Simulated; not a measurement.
Predict a relaxed structure of `c1ccc(-c2ccc(-c3cccnc3)nc2)nc1`, charge 0, singlet, at PBE-D4/def2-SVP.


| atom | x (Å) | y (Å) | z (Å) |
| --- | --- | --- | --- |
| C1 | 2.2350 | -3.8674 | 3.2579 |
| C2 | 1.9580 | -2.6399 | 3.8760 |
| C3 | 1.3908 | -1.6096 | 3.1181 |
| C4 | 1.1112 | -1.8323 | 1.7493 |
| C5 | 0.5113 | -0.7888 | 0.8812 |
| C6 | 0.1653 | 0.5022 | 1.3297 |
| C7 | -0.3948 | 1.4219 | 0.4418 |
| C8 | -0.6107 | 1.0449 | -0.9035 |
| C9 | -1.2007 | 1.9631 | -1.9101 |
| C10 | -1.3910 | 1.5212 | -3.2373 |
| C11 | -1.9475 | 2.3928 | -4.1768 |
| C12 | -2.2990 | 3.6898 | -3.7648 |
| N13 | -2.1284 | 4.1331 | -2.5090 |
| C14 | -1.5937 | 3.2900 | -1.6166 |
| N15 | -0.2811 | -0.1927 | -1.3383 |
| C16 | 0.2534 | -1.0649 | -0.4843 |
| N17 | 1.3818 | -3.0198 | 1.1618 |
| C18 | 1.9228 | -3.9978 | 1.8938 |
| H19 | 2.6802 | -4.7046 | 3.8156 |
| H20 | 2.1813 | -2.4842 | 4.9428 |
| H21 | 1.1694 | -0.6426 | 3.5912 |
| H22 | 0.3304 | 0.8024 | 2.3750 |
| H23 | -0.6615 | 2.4264 | 0.7980 |
| H24 | -1.0920 | 0.4932 | -3.4893 |
| H25 | -2.1089 | 2.0743 | -5.2180 |
| H26 | -2.7443 | 4.4041 | -4.4810 |
| H27 | -1.4727 | 3.6973 | -0.5970 |
| H28 | 0.5102 | -2.0649 | -0.8715 |
| H29 | 2.1250 | -4.9473 | 1.3653 |
Point group Cs (tolerance 0.1 Å). This is one stationary point.

Time and hardware: the PBE-D4/def2-SVP relaxation behind this (29 atoms in its input) needed 15 s of wall time on one NVIDIA H100 GPU, with 2 threads of AMD EPYC 7R13. The command was `dft run in.yaml --threads 2 --pin off --events-out ev --progress --plain --max-ram 32768MiB --backend cuda --devices 0, --max-vram 18GiB`. The host and GPU were shared with other jobs. The program was a development build.
